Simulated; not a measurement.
Values are calculated unless marked as measured or tabulated.
Species: the neon ion Ne+. Configuration: [He] 2s2 2p5 (the NIST ground configuration). Code: a radial shooting solver on a logarithmic mesh with Libxc functionals. Model: Dirac Kohn-Sham, PBEsol, spin-unpolarised, spherical densities, finite nucleus; open shells fill j = l - 1/2 first; Fermi nuclear charge, rms radius 3.0055 fm.

Unscreened Slater integrals over Kohn-Sham orbitals (hartree). Large and small components are both included.

\begin{tabular}{lr}
integral & value \\ \hline
F0(2p3/2,2p3/2) & 1.0500 \\
F2(2p3/2,2p3/2) & 0.47033 \\
F0(2p3/2,2p1/2) & 1.0513 \\
G2(2p3/2,2p1/2) & 0.47062 \\
F0(2p3/2,2s1/2) & 1.0464 \\
G1(2p3/2,2s1/2) & 0.63130 \\
F0(2p3/2,1s1/2) & 1.5157 \\
G1(2p3/2,1s1/2) & 0.17341 \\
F0(2p1/2,2p1/2) & 1.0526 \\
F0(2p1/2,2s1/2) & 1.0476 \\
G1(2p1/2,2s1/2) & 0.63164 \\
F0(2p1/2,1s1/2) & 1.5197 \\
G1(2p1/2,1s1/2) & 0.17422 \\
F0(2s1/2,2s1/2) & 1.0514 \\
F0(2s1/2,1s1/2) & 1.4967 \\
G0(2s1/2,1s1/2) & 0.11163 \\
F0(1s1/2,1s1/2) & 5.9556 \\
\end{tabular}

The calculation behind this took 0.06 s of wall time on one thread (processor not recorded).
